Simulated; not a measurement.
Problem. Coulomb parameter of the 4f shell of the terbium ion Tb3+ in the model configuration [Xe] 4f7 5d1, as a second difference U = [E(n + 0.25) + E(n - 0.25) - 2 E(n)] / (0.25)^2 with all orbitals relaxed. "Bare": the charge of the atom changes with n. "Screened": the 5d shell takes up the change at fixed total charge, which measures U(4f,4f) + U(5d,5d) - 2 U(4f,5d). Method: scalar-relativistic Kohn-Sham, PBEsol, spin-unpolarised, spherical densities, point nucleus; computed with a radial shooting solver on a logarithmic mesh with Libxc functionals. Estimate both.

Solution. U(bare) = 19.890 eV, U(screened by 5d) = 5.681 eV, against the Slater integral F0(4f,4f) = 32.015 eV with frozen orbitals.

Cost: 5 timed runs behind this took 0.11 to 0.12 s of wall time each (median 0.12 s), on one thread (processor not recorded).
